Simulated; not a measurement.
Relaxation path of [B7]+ (start arrangement: pentagonal bipyramid). Method: PBE0-D3(BJ)/def2-TZVP, restricted.

```xyz
7

B      1.4785     0.0000     0.0000
B      0.4569     1.4061     0.0000
B     -1.1961     0.8690     0.0000
B     -1.1961    -0.8690     0.0000
B      0.4569    -1.4061     0.0000
B      0.0000     0.0000     0.9212
B      0.0000     0.0000    -0.9212
```
Charge +1, spin multiplicity 1.

Energy above the end point at the optimiser's evaluations (trial steps that it rejected included):

```
evaluation | kcal/mol
        1 | ############################## 36.32
        2 | ############## 16.60
        3 | ######## 9.67
        4 | ###### 7.08
        5 | ### 3.92
        6 | #### 4.76
        7 | # 1.60
        8 | # 1.12
        9 | ##### 6.35
       10 | # 1.70
       11 | # 0.67
       12 |  0.17
       13 | ## 2.35
       14 |  0.03
       15 |  0.00
       16 |  0.00
       17 |  0.00
```

Distances along the way (Å):

```
evaluation  B6–B7
----------  -----
1            1.84
4            1.95
7            2.24
10           2.39
13           2.58
17           2.49
```

Outcome: the atoms rearrange to a network that is three-dimensional, 15 bonds (5 B with 4 neighbours, 2 B with 5 neighbours); saddle of order 2, 224i, 222i cm⁻¹ (D5h). The multiplicity was held at 1; other spin states were not compared, and one may lie lower. The symmetry of the start probably held the run here.
